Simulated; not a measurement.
All-electron atom: the thulium ion Tm+ in [Xe] 4f13 6s1. All-electron calculation, scalar-relativistic Kohn-Sham, LDA (Slater exchange, Perdew-Wang correlation), spin-polarised, spherical densities, point nucleus; open shells are filled with parallel spins first (spin-orbit coupling, left out, can overturn this in heavy ions). Program: a radial shooting solver on a logarithmic mesh with Libxc functionals.

Unscreened Slater integrals over Kohn-Sham orbitals (cm^-1). They are taken over the spin-up orbitals. Empty in this configuration: 5d.

integral,value
"F0(6s,6s)",56195
"F0(6s,4f)",73087
"G3(6s,4f)",2731.9
"F0(6s,5p)",69804
"G1(6s,5p)",5668.1
"F0(6s,5s)",71009
"G0(6s,5s)",2844.8
"F0(6s,5d)",61567
"G2(6s,5d)",23429
"F0(4f,4f)",260290
"F2(4f,4f)",119880
"F4(4f,4f)",74525
"F6(4f,4f)",53430
"F0(4f,5p)",161570
"F2(4f,5p)",54203
"G2(4f,5p)",29408
"G4(4f,5p)",22193
"F0(4f,5s)",185280
"G3(4f,5s)",34889
"F0(4f,5d)",96431
"F2(4f,5d)",19598
"F4(4f,5d)",9127.0
"G1(4f,5d)",10405
"G3(4f,5d)",7552.5
"G5(4f,5d)",5543.2
"F0(5p,5p)",134550
"F2(5p,5p)",71824
"F0(5p,5s)",145670
"G1(5p,5s)",95989
"F0(5p,5d)",90213
"F2(5p,5d)",37559
"G1(5p,5d)",40990
"G3(5p,5d)",24708
"F0(5s,5s)",160750
"F0(5s,5d)",93138
"G2(5s,5d)",23108
"F0(5d,5d)",72151
"F2(5d,5d)",35322
"F4(5d,5d)",22529

Derived for the open shells (J is the average intra-shell exchange parameter used in DFT+U). 4f: F4/F2 = 0.622, F6/F2 = 0.446, J = (286 F2 + 195 F4 + 250 F6)/6435 = 9662 cm^-1.

Time and hardware: the run behind this needed 0.48 s on one thread (processor not recorded).
